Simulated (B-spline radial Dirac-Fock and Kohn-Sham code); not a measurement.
**How the binding energies of Pa⁷⁵⁺ add up**

System: Pa⁷⁵⁺, configuration [Ne] 3s2 3p4; nuclear rms radius 5.6995 fm (A = 231).

Method: multi-electron Dirac-Fock with separately optimised hole states, Breit and Lamb-shift corrections added in first order. Computed with a B-spline atomic structure program. No correlation. Energies are counted from the vacuum level. Subshells whose hole state is unreliable or did not converge are left out.

All terms are in eV, carry their sign (relaxation lowers the binding energy) and add up to the binding energy; ⟨r⟩ is the mean radius of the orbital in the initial state.

| subshell | −ε (Koopmans) | relaxation | Gaunt | retardation | QED | binding energy | ⟨r⟩ (bohr) |
| --- | --- | --- | --- | --- | --- | --- | --- |
| K | 120225.8 | -37.33 | -506.09 | 47.39 | -246.88 | 119482.8 | 0.014 |
| L1 | 27813.1 | -7.54 | -60.50 | 4.37 | -41.60 | 27707.9 | 0.057 |
| L2 | 27084.0 | -10.44 | -99.05 | 8.01 | -3.40 | 26979.1 | 0.046 |
| M1 | 11063.1 | -0.87 | -15.40 | 1.61 | -11.27 | 11037.1 | 0.140 |
| M2,3 | 10133.2 | -0.92 | -18.82 | 3.75 | -1.80 | 10115.4 | 0.146 |

For the deepest level, K (1s), the Breit terms make up -0.384 % of the binding energy, QED -0.207 % and orbital relaxation -0.031 %.

Going to the tabulated ground configuration of the next ion removes an electron from M2,3 (3p), computed at 10115.4 eV. NIST lists 9790 ± 100 eV as the ionisation energy of this species (theoretical), -325.45 eV from the computed value. Where a p, d or f shell is open in either ion the computed value averages over both j values and all terms, while the table refers to the lowest levels; that difference holds spin-orbit splitting (largest in heavy or highly charged ions), term energies where several electrons share open shells, and correlation, and it can reach 10 % or more.
